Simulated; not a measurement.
The zirconium ion Zr2+, 38 electrons, occupied as [Kr] 4f2 (not the ground configuration).

All-electron calculation, Dirac Kohn-Sham, RPBE, spin-unpolarised, spherical densities, point nucleus; open shells fill j = l - 1/2 first. Program: a radial shooting solver on a logarithmic mesh with Libxc functionals.

Energy parts (hartree):
total: -3597.30799
kinetic: 3717.73556
electron-nucleus: -8643.04329
Hartree: 1441.46806
exchange-correlation: -113.46832

Orbitals (lengths in bohr, moments of r in powers of bohr; r(max) is where P^2 peaks):
orbital,occ.,eigenvalue (hartree),<r>,r(max),small-component weight
1s1/2,2,-655.8860,0.03706,0.02413,2.12e-02
2s1/2,2,-91.79273,0.1623,0.1370,4.31e-03
2p1/2,2,-84.10131,0.1387,0.1070,4.31e-03
2p3/2,4,-80.94667,0.1430,0.1106,4.18e-03
3s1/2,2,-15.93045,0.4579,0.4082,1.12e-03
3p1/2,2,-13.06895,0.4546,0.3962,1.07e-03
3p3/2,4,-12.56618,0.4650,0.4053,1.03e-03
3d3/2,4,-7.52974,0.4498,0.3458,9.18e-04
3d5/2,6,-7.43777,0.4533,0.3485,9.08e-04
4s1/2,2,-2.99647,1.192,1.073,2.43e-04
4p1/2,2,-2.21002,1.303,1.150,2.05e-04
4p3/2,4,-2.14019,1.329,1.173,1.99e-04
4f5/2,2,-0.27372,4.498,4.064,1.57e-05
4f7/2,0,-0.27369,4.498,4.065,1.57e-05

The highest occupied level is 4f5/2 at -7.448 eV. The density falls to 0.001 e/bohr^3 at r = 5.35 bohr.

The calculation behind this took 0.16 s on one thread (processor not recorded).
